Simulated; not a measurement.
Task: All-electron atom: Hs3+ in [Rn] 5f14 6d4 7s1 (the NIST ground configuration). All-electron calculation, scalar-relativistic Kohn-Sham, revPBE, spin-polarised, spherical densities, point nucleus; open shells are filled with parallel spins first (spin-orbit coupling, left out, can overturn this in heavy ions). Program: a radial shooting solver on a logarithmic mesh with Libxc functionals. Some entries of the table are withheld. Estimate them.

| orbital | occ. | eigenvalue (eV) | <1/r> (bohr^-1) |
|---|---|---|---|
| 1s up | 1 | -175197.7 | 173.9 |
| 1s down | 1 | -175197.7 | 173.9 |
| 2s up | 1 | -35063.18 | 40.93 |
| 2s down | 1 | -35063.04 | 40.93 |
| 2p up | 3 | -26853.89 | 29.84 |
| 2p down | 3 | -26853.76 | 29.84 |
| 3s up | 1 | -9314.067 | 14.66 |
| 3s down | 1 | -9314.016 | 14.66 |
| 3p up | 3 | -7115.629 | 11.65 |
| 3p down | 3 | -7115.578 | 11.65 |
| 3d up | 5 | -5709.484 | 10.55 |
| 3d down | 5 | -5709.389 | 10.55 |
| 4s up | 1 | -2622.331 | 6.402 |
| 4s down | 1 | -2622.215 | 6.402 |
| 4p up | 3 | -1911.617 | 5.268 |
| 4p down | 3 | -1911.511 | 5.268 |
| 4d up | 5 | -1375.911 | 4.727 |
| 4d down | 5 | -1375.785 | 4.727 |
| 4f up | 7 | -863.2670 | 4.376 |
| 4f down | 7 | -863.1475 | 4.376 |
| 5s up | 1 | -674.1027 | 3.007 |
| 5s down | 1 | -673.8295 | 3.007 |
| 5p up | 3 | -441.1491 | 2.477 |
| 5p down | 3 | -440.9153 | 2.476 |
| 5d up | 5 | -250.0112 | 2.103 |
| 5d down | 5 | -249.7793 | 2.104 |
| 6s up | 1 | -137.7340 | 1.325 |
| 6s down | 1 | -136.5637 | 1.335 |
| 6p up | 3 | (1) | 1.013 |
| 6p down | 3 | (2) | 1.029 |
| 5f up | 7 | -74.8445 | 1.626 |
| 5f down | 7 | -74.2753 | 1.635 |
| 6d up | 4 | -35.3052 | 0.7029 |
| 7s up | 1 | -34.7187 | 0.5448 |
| 6d down | 0 | -31.7381 | 0.7077 |
| 7s down | 0 | -31.3275 | 0.5313 |

Result: 
(1) 6p up eigenvalue (eV): -79.3032
(2) 6p down eigenvalue (eV): -76.8943

Cost: the calculation behind this took 0.44 s of wall time on one thread (processor not recorded).
